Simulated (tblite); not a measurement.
Species: C3H15GeNSi2.
Bonds: C1–C2, C2–Ge3, Ge3–Si4, Si4–N5, N5–C6, C6–Si7. Hydrogens: H8, H9, H10 on C1; H11, H12 on C2; H13, H14 on Ge3; H15, H16 on Si4; H17 on N5; H18, H19 on C6; H20, H21, H22 on Si7.

Computed with GFN2-xTB (tblite), gas phase: L-BFGS steps from a force-field or distance-geometry start until the largest atomic force falls under 0.01 eV/Å.

The end geometry, which sets the zero of energy:
```
atom  x, y, z in Å
C1     -4.3251    0.1381   -0.3445
C2     -3.0269    0.2087    0.4470
Ge3    -1.4529   -0.4692   -0.5536
Si4     0.5087   -0.4400    0.7106
N5      1.8063   -0.6545   -0.3808
C6      3.1966   -0.6366    0.0272
Si7     4.0130    1.0850   -0.1126
H8     -4.2486    0.7307   -1.2545
H9     -4.5383   -0.8901   -0.6315
H10    -5.1653    0.5126    0.2398
H11    -3.1313   -0.3656    1.3707
H12    -2.8384    1.2418    0.7481
H13    -1.4061    0.3335   -1.8430
H14    -1.8606   -1.8266   -1.0872
H15     0.5887   -1.5485    1.6703
H16     0.5681    0.7949    1.5191
H17     1.6901   -0.3603   -1.3390
H18     3.7489   -1.3674   -0.5754
H19     3.2332   -0.9902    1.0580
H20     3.9383    1.5099   -1.5134
H21     5.4084    0.9817    0.3127
H22     3.2828    2.0316    0.7295
```

Task: These geometries come from the run, each turned onto the end geometry. Order them by energy, lowest first.
A.
```
atom  x, y, z in Å
C1     -4.3814   -0.1758   -0.1826
C2     -3.0597    0.4177    0.2928
Ge3    -1.4642   -0.2927   -0.6577
Si4     0.4832   -0.1853    0.6263
N5      1.7527   -0.4551   -0.4871
C6      3.1330   -0.6794   -0.1074
Si7     4.1678    0.9094    0.0984
H8     -4.6152    0.1572   -1.1930
H9     -4.3323   -1.2649   -0.1903
H10    -5.1978    0.1222    0.4759
H11    -2.9370    0.2034    1.3589
H12    -3.0935    1.5060    0.2004
H13    -1.3972    0.3681   -2.0216
H14    -1.8366   -1.7087   -1.0443
H15     0.5378   -1.2845    1.5984
H16     0.5787    1.0516    1.4306
H17     1.6822   -0.0034   -1.3872
H18     3.5974   -1.3246   -0.8621
H19     3.1190   -1.2388    0.8280
H20     4.2278    1.5866   -1.1998
H21     5.5053    0.5323    0.5482
H22     3.5196    1.7783    1.0726
```
B.
```
atom  x, y, z in Å
C1     -4.3691    0.0043   -0.2810
C2     -3.0329    0.2678    0.4022
Ge3    -1.4589   -0.3941   -0.6059
Si4     0.4956   -0.3508    0.6657
N5      1.7893   -0.5777   -0.4272
C6      3.1765   -0.6504   -0.0149
Si7     4.0897    1.0293   -0.0235
H8     -4.3642    0.3981   -1.2963
H9     -4.5687   -1.0645   -0.3397
H10    -5.1836    0.4744    0.2688
H11    -3.0356   -0.1816    1.3993
H12    -2.9114    1.3436    0.5542
H13    -1.4319    0.4186   -1.8887
H14    -1.8416   -1.7573   -1.1422
H15     0.5696   -1.4565    1.6300
H16     0.5530    0.8846    1.4748
H17     1.6871   -0.2416   -1.3730
H18     3.6995   -1.3583   -0.6693
H19     3.1881   -1.0836    0.9865
H20     4.0659    1.5494   -1.3942
H21     5.4718    0.8039    0.4034
H22     3.4014    1.9620    0.8686
```
C.
```
atom  x, y, z in Å
C1     -4.3831   -0.0883   -0.2481
C2     -3.0627    0.3475    0.3723
Ge3    -1.4695   -0.3260   -0.6082
Si4     0.4876   -0.3358    0.6646
N5      1.7812   -0.5094   -0.4402
C6      3.1646   -0.6571   -0.0322
Si7     4.1449    0.9823   -0.0129
H8     -4.4344    0.2203   -1.2911
H9     -4.4764   -1.1727   -0.2102
H10    -5.2296    0.3467    0.2832
H11    -3.0174    0.0013    1.4079
H12    -3.0195    1.4380    0.4107
H13    -1.3976    0.4758   -1.8960
H14    -1.8699   -1.6776   -1.1575
H15     0.5777   -1.4955    1.5589
H16     0.5354    0.8570    1.5387
H17     1.6946   -0.0738   -1.3468
H18     3.6552   -1.3789   -0.6969
H19     3.1556   -1.1037    0.9622
H20     4.1684    1.5205   -1.3752
H21     5.5104    0.7189    0.4384
H22     3.4739    1.9300    0.8759
```
D.
```
atom  x, y, z in Å
C1     -4.3559   -0.2510    0.0075
C2     -3.0042    0.3907    0.2994
Ge3    -1.5143   -0.3519   -0.7697
Si4     0.5497    0.3275    0.0949
N5      1.8131   -0.3746   -0.8269
C6      3.1108   -0.7339   -0.2723
Si7     4.0763    0.6640    0.6020
H8     -4.5808   -0.2123   -1.0577
H9     -4.3554   -1.3014    0.2959
H10    -5.1590    0.2557    0.5452
H11    -2.7611    0.2691    1.3573
H12    -3.0703    1.4669    0.1253
H13    -1.8880   -0.0846   -2.2142
H14    -1.6830   -1.8522   -0.7020
H15     0.7015   -0.2051    1.4529
H16     0.6144    1.7955    0.2446
H17     1.8730   -0.0995   -1.7953
H18     3.7197   -1.1522   -1.0763
H19     2.9362   -1.5412    0.4448
H20     4.0850    1.8404   -0.2713
H21     5.4524    0.2158    0.8311
H22     3.4294    0.9538    1.8824
```
E.
```
atom  x, y, z in Å
C1     -4.1470   -0.2548   -0.0312
C2     -2.8621    0.4319    0.4050
Ge3    -1.4454   -0.3378   -0.6470
Si4     0.6402    0.3650    0.1058
N5      1.7823   -0.3574   -1.0323
C6      2.9050   -0.8671   -0.3273
Si7     3.6963    0.5579    0.5746
H8     -4.1385   -0.2330   -1.1413
H9     -4.0927   -1.3119    0.2962
H10    -5.0580    0.2640    0.3792
H11    -2.6785    0.2759    1.4935
H12    -2.9176    1.5285    0.2024
H13    -1.5709    0.0919   -2.1365
H14    -1.5082   -1.8833   -0.5052
H15     0.8161   -0.2054    1.4631
H16     0.7384    1.8140    0.2226
H17     1.9977    0.2649   -1.8419
H18     3.6383   -1.3332   -1.0214
H19     2.5522   -1.6541    0.3699
H20     3.6354    1.7302   -0.3318
H21     5.1079    0.3467    0.9039
H22     2.8986    0.7866    1.7970
```

Result: B (0.008 eV), C (0.015 eV), A (0.039 eV), D (0.153 eV), E (0.938 eV).

In the order of the answer:

| step | E above end (eV) | largest force (eV/Å) | rms force component (eV/Å) | rms distance from end (Å) | rms bond change (Å) | bond most changed (Å) |
| --- | --- | --- | --- | --- | --- | --- |
| 134 | 0.008 | 0.04 | 0.015 | 0.167 | 0.001 | Ge3–Si4 -0.002 |
| 118 | 0.015 | 0.04 | 0.012 | 0.266 | 0.001 | C2–Ge3 +0.004 |
| 76 | 0.039 | 0.09 | 0.026 | 0.404 | 0.002 | Si7–H22 -0.005 |
| 25 | 0.153 | 0.11 | 0.035 | 0.889 | 0.003 | N5–C6 +0.007 |
| 0 | 0.938 | 2.14 | 0.585 | 0.934 | 0.030 | C2–Ge3 -0.059 |

The cost below is that of the whole relaxation. The run took 2.9 s wall on Arm Neoverse N1, one thread, on a shared host.
